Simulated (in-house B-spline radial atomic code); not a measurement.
A run on neutral rhodium that did not converge. Method: scalar-relativistic (X2C) PW91, spin-polarised, spherical fractional occupations, Fermi nucleus of rms radius 4.4945 fm; computed with a B-spline radial code for spherical atoms.

Command:
```bash
python run_scf.py task.json out
```
Settings (nuclear radius in fm, mass in u):
```
Z                45
configuration    [Kr] 4d7.875 4f0.125 5s1
hamiltonian      x2c
method           pw91,pw91
spin_polarised   True
nucleus          fermi
rms_radius       4.4945
atomic_mass      102.90549
speed_of_light   137.035999084
```

First and last ten iterations of the last attempt (damped for 15 steps, keeping 80 % of the old Fock matrix, then DIIS):
```
 iter        energy (Eh)    residual
    1       -4780.963008    4.28e-01
    2       -4780.158420    2.87e-01
    3       -4782.406407    1.81e-01
    4       -4783.388064    1.05e-01
    5       -4783.797497    5.87e-02
    6       -4783.949167    3.21e-02
    7       -4783.999244    1.80e-02
    8       -4784.014502    1.15e-02
    9       -4784.019121    7.90e-03
   10       -4784.020664    5.69e-03
  111       -4784.021964    1.47e-05
  112       -4784.021974    9.99e-06
  113       -4784.021975    9.48e-06
  114       -4784.021972    2.71e-05
  115       -4784.021974    1.87e-05
  116       -4784.021976    1.55e-05
  117       -4784.021976    1.27e-05
  118       -4784.021976    1.16e-05
  119       -4784.021976    1.11e-05
  120       -4784.021976    1.12e-05
 not converged after 120 iterations
```

The smallest residual met was 3.1e-06; the threshold is about 4e-07. Over the last five steps the energy moves by less than 9e-07 hartree, but the orbitals didn't meet the threshold. Run time, properties included: 9.5 s on 1 thread of Arm Neoverse N1, with other jobs on the host.
